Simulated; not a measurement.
Rn56+, 30 electrons, occupied as [Ar] 3d10 4s2.

All-electron calculation, non-relativistic Kohn-Sham, LDA (Slater exchange, Perdew-Wang correlation), spin-unpolarised, spherical densities, point nucleus; relativity is left out, which matters for an element this heavy. Program: a radial shooting solver on a logarithmic mesh with Libxc functionals.

Energy parts (Ry):
part                       energy
total                 -38743.9206
kinetic                38737.7914
electron-nucleus      -83565.7517
Hartree                 6596.5217
exchange-correlation    -512.4819

Orbitals (lengths in bohr, moments of r in powers of bohr):
[
 {"orbital": "1s", "occ.": "2", "eigenvalue (Ry)": "-6646.178", "<r>": "0.01760"},
 {"orbital": "2s", "occ.": "2", "eigenvalue (Ry)": "-1325.250", "<r>": "0.07369"},
 {"orbital": "2p", "occ.": "6", "eigenvalue (Ry)": "-1288.289", "<r>": "0.06216"},
 {"orbital": "3s", "occ.": "2", "eigenvalue (Ry)": "-485.2735", "<r>": "0.1806"},
 {"orbital": "3p", "occ.": "6", "eigenvalue (Ry)": "-468.1495", "<r>": "0.1712"},
 {"orbital": "3d", "occ.": "10", "eigenvalue (Ry)": "-436.8760", "<r>": "0.1483"},
 {"orbital": "4s", "occ.": "2", "eigenvalue (Ry)": "-247.6940", "<r>": "0.3452"}
]

The highest occupied level is 4s at -3370.0 eV. The density falls to 0.001 e/bohr^3 at r = 0.81 bohr. Virial ratio -V/T = 2.00016. The electron density at the nucleus is 4.587e+05 e/bohr^3. Summed over all electrons, <r^2> = 0.8403 bohr^2, which gives a Langevin (diamagnetic) susceptibility term of -0.666 x 10^-6 cm^3/mol.

The run behind this needed 0.05 s of wall time on one thread (processor not recorded).
